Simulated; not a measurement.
Breaking the B1–F4 bond in BFH2 (SMILES BF) (multiplicity 1 held, fragments rigid). Energies count from the point at 1.321 Å.
Geometry at that point (charge 0, multiplicity 1):
```xyz
4

B     -0.09666    -0.34947    -0.56788
H     -1.20053    -0.38395    -1.01906
H      0.84754    -0.89231    -1.05483
F      0.09292     0.33596     0.54592
```

R- and RO- levels are restricted; in cc, def2 and unpolarised 6-31G sets they are followed outwards from rest. Unrestricted levels (U-) break spin symmetry where that is lower. Left out are points that failed, MP2 points that dive below the minimum, coupled-cluster points behind a jump of the amplitudes or a sharp parting from full CI or MRCI, small-basis points behind a change of solution, and semi-empirical points at long bonds. Levels need not reach the same state.

Correlated levels freeze the cores.

Programs: an electronic-structure code (Gaussian orbitals). Each number belongs to the level named beside it.

Energies in kcal/mol.

| R (Å) | U-SCS-MP2/cc-pVDZ | R-CCSD/cc-pVDZ | U-CCSD/cc-pVDZ | R-CCSDT(Q)/cc-pVDZ |
|---|---|---|---|---|
| 1.057 | 72.0 | 71.6 | 71.6 | 72.2 |
| 1.189 | 14.9 | 14.7 | 14.7 | 15.0 |
| 1.321 | 0.0 | 0.0 | 0.0 | 0.0 |
| 1.454 | 4.9 | 5.1 | 5.1 | 4.7 |
| 1.586 | 18.8 | 19.3 | 19.3 | 18.5 |
| 1.784 | 45.6 | 46.4 | 46.4 | 44.9 |
| 1.982 | 73.0 | 73.9 | 73.9 | 71.4 |
| 2.313 | 133.8 | 113.0 | 112.9 | 108.3 |
| 2.643 | 153.2 | 141.5 | 139.9 | 133.4 |
| 3.039 | 159.8 | 163.2 | 153.5 | 149.3 |
| 3.568 | 162.1 | left out | 157.4 | 155.5 |
| 4.229 | 162.8 | left out | 158.3 | 155.4 |

Doubts at one or more of the structures used: a spin-contaminated determinant (U-SCS-MP2/cc-pVDZ, U-CCSD/cc-pVDZ); a restricted determinant that unrestricted orbitals would lower (R-CCSD/cc-pVDZ, R-CCSDT(Q)/cc-pVDZ); T1 above 0.05 (R-CCSD/cc-pVDZ, U-CCSD/cc-pVDZ, R-CCSDT(Q)/cc-pVDZ); other coupled-cluster roots lie near (R-CCSD/cc-pVDZ, R-CCSDT(Q)/cc-pVDZ).

The program is a first-principles code.
